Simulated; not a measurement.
Born–Oppenheimer molecular dynamics of C3H7BOS (13 atoms, charge 0, multiplicity 1). It goes on from the last frame of an earlier run, with new velocities.

Computed with RKS B3LYP/def2-SVP.

| Property | Result |
| --- | --- |
| ensemble | NVE (velocity Verlet) |
| time step | 0.25 fs |
| steps asked | 150 |
| starting velocities drawn for | 700 K |
| seed | 101945 |

Frames 1.25 fs apart, positions in Å, forces in eV/Å.

Velocities at 0.0 fs (Å/ps):

```
C 0.42 -11.42 -4.83
C -4.76 0.57 3.13
O -10.48 -1.38 -1.08
B 5.63 10.42 6.27
C 1.66 9.15 -5.05
S 4.42 -5.55 -0.04
H 21.95 44.37 19.02
H 47.89 31.68 -16.46
H -22.37 5.54 9.57
H -29.99 -2.03 -4.89
H 17.23 7.29 29.02
H -14.39 6.23 -8.47
H -23.05 13.77 4.04
```

```xyz
13
Properties=species:S:1:pos:R:3:forces:R:3 time_fs=0.0 energy_less_start_eV=0.000 T=700
C -0.539 -2.558 -0.321 -0.24 -2.56 -0.42
C -0.075 -1.395 0.043 2.01 0.24 1.35
O -0.687 -0.264 -0.259 -1.68 1.56 -0.76
B -0.291 1.010 -0.102 0.26 1.98 -0.07
C 1.137 1.413 0.460 1.03 -0.69 0.97
S -1.246 2.638 -0.521 0.63 -1.25 0.28
H -1.426 -2.721 -0.914 -0.50 0.38 -0.25
H -0.031 -3.499 -0.067 0.16 0.38 0.15
H 0.857 -1.298 0.652 -0.51 -0.06 -0.36
H 1.996 0.910 -0.092 -0.82 0.55 0.31
H 1.326 2.505 0.522 -0.07 -0.33 -0.28
H 1.272 1.050 1.536 -0.27 0.22 -0.95
H -2.470 2.322 -1.001 -0.01 -0.42 0.02
13
Properties=species:S:1:pos:R:3:forces:R:3 time_fs=1.2 energy_less_start_eV=-0.049 T=735
C -0.538 -2.573 -0.327 1.31 -0.39 0.64
C -0.079 -1.394 0.048 1.16 -0.40 0.79
O -0.701 -0.264 -0.260 -1.25 2.06 -0.51
B -0.283 1.024 -0.094 -0.32 1.22 -0.32
C 1.140 1.424 0.454 0.43 -0.32 1.26
S -1.241 2.631 -0.521 0.11 -1.13 0.10
H -1.406 -2.664 -0.894 -1.74 -0.19 -1.14
H 0.030 -3.458 -0.086 0.15 -0.40 0.19
H 0.827 -1.292 0.662 0.01 -0.01 -0.10
H 1.954 0.911 -0.097 -0.10 0.27 -0.03
H 1.347 2.511 0.556 -0.12 -0.36 -0.47
H 1.252 1.059 1.519 -0.16 0.02 -0.63
H -2.498 2.337 -0.996 0.52 -0.37 0.22
13
Properties=species:S:1:pos:R:3:forces:R:3 time_fs=2.5 energy_less_start_eV=0.013 T=691
C -0.536 -2.589 -0.332 1.75 1.23 1.01
C -0.083 -1.394 0.053 0.16 -0.87 0.11
O -0.716 -0.263 -0.263 -0.76 2.32 -0.23
B -0.277 1.040 -0.087 -0.85 0.52 -0.55
C 1.143 1.435 0.450 -0.35 0.15 1.31
S -1.235 2.623 -0.521 -0.27 -0.94 -0.03
H -1.410 -2.610 -0.891 -1.81 -0.53 -1.26
H 0.093 -3.423 -0.103 0.03 -0.91 0.14
H 0.796 -1.286 0.670 0.62 0.07 0.25
H 1.911 0.916 -0.102 0.74 -0.15 -0.48
H 1.366 2.513 0.583 -0.13 -0.25 -0.60
H 1.230 1.069 1.493 -0.01 -0.27 -0.01
H -2.518 2.345 -0.987 0.87 -0.35 0.34
13
Properties=species:S:1:pos:R:3:forces:R:3 time_fs=3.8 energy_less_start_eV=0.103 T=628
C -0.532 -2.604 -0.336 1.01 2.11 0.59
C -0.086 -1.395 0.059 -0.58 -1.01 -0.40
O -0.732 -0.260 -0.265 -0.25 2.34 0.07
B -0.271 1.056 -0.081 -1.27 -0.09 -0.75
C 1.145 1.446 0.448 -0.84 0.37 1.03
S -1.230 2.615 -0.521 -0.43 -0.67 -0.07
H -1.440 -2.563 -0.905 -0.53 -0.82 -0.54
H 0.156 -3.401 -0.118 -0.33 -0.95 -0.02
H 0.775 -1.278 0.682 0.97 0.12 0.46
H 1.878 0.918 -0.114 1.25 -0.43 -0.74
H 1.383 2.510 0.601 -0.11 -0.01 -0.66
H 1.208 1.073 1.466 0.14 -0.57 0.68
H -2.525 2.349 -0.973 0.98 -0.39 0.36
13
Properties=species:S:1:pos:R:3:forces:R:3 time_fs=5.0 energy_less_start_eV=0.216 T=549
C -0.526 -2.616 -0.340 0.25 2.48 0.08
C -0.090 -1.397 0.064 -0.76 -0.83 -0.52
O -0.748 -0.255 -0.267 0.25 2.17 0.35
B -0.268 1.073 -0.075 -1.56 -0.61 -0.90
C 1.147 1.457 0.447 -0.71 0.00 0.52
S -1.224 2.606 -0.521 -0.38 -0.33 -0.04
H -1.477 -2.529 -0.928 0.89 -1.10 0.25
H 0.214 -3.393 -0.133 -0.87 -0.65 -0.21
H 0.767 -1.269 0.700 0.79 0.09 0.30
H 1.863 0.915 -0.136 1.09 -0.29 -0.53
H 1.399 2.508 0.609 -0.06 0.26 -0.63
H 1.188 1.070 1.450 0.26 -0.71 1.03
H -2.518 2.346 -0.954 0.82 -0.46 0.29
13
Properties=species:S:1:pos:R:3:forces:R:3 time_fs=6.2 energy_less_start_eV=0.323 T=473
C -0.520 -2.624 -0.343 -0.05 2.53 -0.20
C -0.095 -1.400 0.069 -0.51 -0.42 -0.32
O -0.763 -0.247 -0.269 0.70 1.85 0.61
B -0.266 1.089 -0.071 -1.68 -1.07 -0.98
C 1.148 1.468 0.446 -0.16 -0.84 0.18
S -1.219 2.598 -0.521 -0.12 0.07 0.04
H -1.502 -2.512 -0.947 1.71 -1.28 0.70
H 0.260 -3.395 -0.151 -1.35 -0.29 -0.33
H 0.771 -1.259 0.723 0.23 -0.01 -0.12
H 1.865 0.908 -0.166 0.50 0.15 0.03
H 1.413 2.510 0.608 -0.03 0.44 -0.55
H 1.171 1.057 1.448 0.35 -0.57 0.78
H -2.499 2.337 -0.930 0.41 -0.56 0.15
13
Properties=species:S:1:pos:R:3:forces:R:3 time_fs=7.5 energy_less_start_eV=0.389 T=427
C -0.514 -2.630 -0.346 -0.01 2.45 -0.25
C -0.100 -1.404 0.073 -0.17 0.10 -0.06
O -0.778 -0.238 -0.271 1.07 1.46 0.83
B -0.267 1.103 -0.068 -1.63 -1.47 -0.98
C 1.149 1.478 0.446 0.38 -1.64 0.20
S -1.214 2.589 -0.521 0.24 0.50 0.14
H -1.502 -2.513 -0.956 1.87 -1.31 0.77
H 0.285 -3.401 -0.173 -1.58 -0.06 -0.33
H 0.778 -1.249 0.744 -0.33 -0.13 -0.55
H 1.873 0.903 -0.195 -0.08 0.56 0.58
H 1.428 2.517 0.599 -0.05 0.40 -0.43
H 1.161 1.035 1.457 0.43 -0.20 0.14
H -2.474 2.319 -0.905 -0.15 -0.68 -0.04
13
Properties=species:S:1:pos:R:3:forces:R:3 time_fs=8.8 energy_less_start_eV=0.372 T=439
C -0.508 -2.633 -0.350 0.26 2.33 -0.11
C -0.106 -1.407 0.078 0.03 0.62 0.07
O -0.792 -0.228 -0.271 1.34 1.04 0.99
B -0.270 1.115 -0.066 -1.41 -1.82 -0.91
C 1.150 1.486 0.446 0.70 -2.05 0.39
S -1.209 2.581 -0.521 0.50 0.93 0.19
H -1.475 -2.534 -0.954 1.41 -1.18 0.50
H 0.287 -3.409 -0.201 -1.48 -0.03 -0.22
H 0.781 -1.241 0.756 -0.65 -0.21 -0.79
H 1.881 0.907 -0.216 -0.41 0.76 0.89
H 1.441 2.531 0.583 -0.13 0.15 -0.31
H 1.156 1.010 1.468 0.49 0.22 -0.49
H -2.451 2.291 -0.880 -0.65 -0.77 -0.19
13
Properties=species:S:1:pos:R:3:forces:R:3 time_fs=10.0 energy_less_start_eV=0.283 T=502
C -0.502 -2.632 -0.354 0.81 2.25 0.30
C -0.111 -1.410 0.082 -0.02 1.06 -0.02
O -0.805 -0.216 -0.271 1.52 0.61 1.10
B -0.275 1.125 -0.066 -1.06 -2.11 -0.77
C 1.152 1.492 0.446 0.74 -2.01 0.54
S -1.203 2.573 -0.521 0.39 1.27 0.12
H -1.427 -2.572 -0.945 0.31 -0.93 -0.15
H 0.267 -3.417 -0.232 -1.04 -0.20 -0.01
H 0.774 -1.236 0.757 -0.64 -0.21 -0.76
H 1.883 0.921 -0.225 -0.45 0.70 0.90
H 1.452 2.546 0.562 -0.25 -0.20 -0.18
H 1.159 0.989 1.473 0.51 0.55 -0.82
H -2.438 2.252 -0.858 -0.82 -0.77 -0.25
13
Properties=species:S:1:pos:R:3:forces:R:3 time_fs=11.2 energy_less_start_eV=0.201 T=559
C -0.495 -2.629 -0.358 1.44 2.21 0.84
C -0.117 -1.411 0.086 -0.35 1.39 -0.33
O -0.817 -0.204 -0.270 1.60 0.20 1.15
B -0.281 1.131 -0.067 -0.60 -2.33 -0.57
C 1.155 1.495 0.448 0.46 -1.63 0.60
S -1.197 2.565 -0.521 -0.19 1.45 -0.07
H -1.376 -2.624 -0.938 -1.11 -0.64 -1.00
H 0.233 -3.428 -0.263 -0.37 -0.52 0.25
H 0.758 -1.234 0.748 -0.30 -0.14 -0.47
H 1.879 0.946 -0.220 -0.20 0.40 0.60
H 1.460 2.559 0.539 -0.36 -0.46 -0.03
H 1.169 0.975 1.466 0.51 0.69 -0.78
H -2.436 2.202 -0.839 -0.54 -0.62 -0.19
13
Properties=species:S:1:pos:R:3:forces:R:3 time_fs=12.5 energy_less_start_eV=0.163 T=586
C -0.486 -2.623 -0.360 1.35 2.02 0.89
C -0.123 -1.411 0.090 -0.86 1.64 -0.80
O -0.826 -0.192 -0.267 1.60 -0.21 1.16
B -0.289 1.135 -0.069 -0.07 -2.44 -0.35
C 1.158 1.496 0.449 -0.11 -1.04 0.52
S -1.192 2.559 -0.521 -1.04 1.46 -0.31
H -1.340 -2.686 -0.946 -1.82 -0.36 -1.38
H 0.192 -3.447 -0.290 0.29 -0.75 0.53
H 0.738 -1.234 0.731 0.28 -0.01 0.02
H 1.872 0.976 -0.206 0.30 -0.07 0.06
H 1.462 2.566 0.516 -0.41 -0.52 0.13
H 1.187 0.972 1.447 0.49 0.62 -0.38
H -2.442 2.142 -0.823 0.01 -0.34 -0.08
13
Properties=species:S:1:pos:R:3:forces:R:3 time_fs=13.8 energy_less_start_eV=0.152 T=593
C -0.475 -2.615 -0.362 0.18 1.17 -0.01
C -0.130 -1.408 0.093 -1.26 1.90 -1.16
O -0.835 -0.180 -0.264 1.53 -0.62 1.11
B -0.296 1.135 -0.071 0.48 -2.43 -0.11
C 1.161 1.496 0.452 -0.76 -0.49 0.20
S -1.187 2.553 -0.521 -1.86 1.37 -0.53
H -1.329 -2.752 -0.974 -1.13 0.08 -0.79
H 0.155 -3.477 -0.309 0.61 -0.56 0.75
H 0.722 -1.234 0.715 0.80 0.13 0.46
H 1.869 1.005 -0.192 0.81 -0.54 -0.53
H 1.459 2.564 0.494 -0.41 -0.37 0.27
H 1.212 0.977 1.423 0.46 0.36 0.32
H -2.448 2.078 -0.808 0.55 0.00 0.02
```

Of the whole run (38 fs, mean temperature of the second half 515 K): The conserved energy stayed within 0.062 meV per atom of its start (net change 0.032 meV per atom), so the integration is sound. A run of 0.037 ps of so small a system gives no equilibrium averages.

Time of the run: 11 min on 2 threads of Arm Neoverse N1, on a shared host, peak memory 0.26 GiB.
